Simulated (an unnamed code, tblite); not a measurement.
Cost and result up the ladder for Cu(IH)(OH) (C₃H₅CuN₂O) (12 atoms). Total charge 0; singlet. Geometry: r2SCAN-D4/def2-SVP.

Cartesian coordinates in Å:
```
Cu -1.745 1.239 0.188
C -0.235 0.208 0.005
N 0.908 0.481 -0.695
C 1.847 -0.531 -0.615
C 1.292 -1.496 0.172
N 0.041 -1.026 0.528
H 1.024 1.344 -1.213
H 2.813 -0.485 -1.111
H 1.679 -2.458 0.497
H -0.622 -1.518 1.113
O -3.151 2.315 0.296
H -3.852 1.927 0.836
```

The unnamed code on 4 threads of Intel Xeon Platinum 8223CL on a shared host; xTB runs through tblite on one thread. Times are rough, summed over both states, and most runs start from the orbitals of an earlier one. No level here is sound enough to serve as a yardstick. The other state is a triplet.

The xTB rows come from tblite.

xTB has no spin-polarisation term.

| level | functions | vertical triplet (eV) |
| --- | --- | --- |
| GFN1-xTB | 43 | 3.31 |
| GFN2-xTB | 38 | 3.46 |
| r2SCAN-D4/def2-TZVP | 261 | 3.60 |
| PBE-D4/def2-TZVP (with forces) | 261 | 3.64 |

Question: Estimate how long each takes.

Answer: PBE-D4/def2-TZVP (with forces) 9.2 s; r2SCAN-D4/def2-TZVP 15 s. On shared hardware such times vary by a factor of up to 3.
